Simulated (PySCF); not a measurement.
Labels have come off several samples. The candidates:

A. 3-Nitrotoluene (Cc1cccc([N+](=O)[O-])c1)
B. 3-chloro-1,1,1,2,2-pentafluoropropane (FC(F)(F)C(F)(F)CCl)
C. SMILES C#C[C@@H]1[C@@H](F)[Si@H]1C#C

Spectrum 1. $^{13}$C{$^{1}$H} NMR (computed): δ 151.1 (C), 145.2 (C), 141.8 (CH), 134.1 (CH), 132.0 (CH), 129.1 (CH), 23.7 (CH3).

Spectrum 2. $^{13}$C{$^{1}$H} NMR (computed): δ 105.4 (CH), 86.2 (C), 86.2 (CH), 80.9 (C), 73.1 (CH), 13.8 (CH).

Spectrum 3. $^{13}$C{$^{1}$H} NMR (computed): δ 128.2 (C), 121.7 (C), 49.0 (CH2).

[PySCF 2.14: σ from GIAO-PBE0/pcSseg-1; coordinates at the GFN2-xTB level; one conformer; no solvent model; non-relativistic Hamiltonian; rapidly exchanging positions averaged]

Chemical shifts δ = σref − σ; TMS for $^{13}$C (186.93 ppm), all at this level. Splittings of carbon signals by F and P are missing where no couplings were computed. Shifts are as computed. Against solution values, carbons near 30 ppm lie about +3 ppm off and those near 130 ppm about +5 ppm; carbons on Cl a further +6 ppm. Of 1211 compounds with measured shifts, 218 miss one by over three times the rms of a fit or turn the order of signals round; such compounds aren't used in these exercises. Carbons bonded to Cl come out too deshielded.

Match each spectrum to its structure.

Answers

1–A, 2–C, 3–B.

- Spectrum 1 (A): 7 $^{13}$C signals; δC 151.1 is an aromatic carbon bearing nitrogen; δC 134.1 is an aromatic CH.
- Spectrum 2 (C): 6 $^{13}$C signals; δC 86.2 is an alkyne carbon; δC 86.2 is a three-membered-ring carbon.
- Spectrum 3 (B): 3 $^{13}$C signals; δC 128.2 is a CF3 carbon; δC 121.7 is a fully substituted sp3 carbon bonded to 2 F.

Time and hardware: 3 timed runs behind this (PBE0/pcSseg-1 NMR shielding; inputs of 11 to 17 atoms) took 15 to 40 s of wall time each, on one thread of Arm Neoverse V1 or Intel Xeon 6975P-C (where recorded). Some hosts were shared with other jobs.
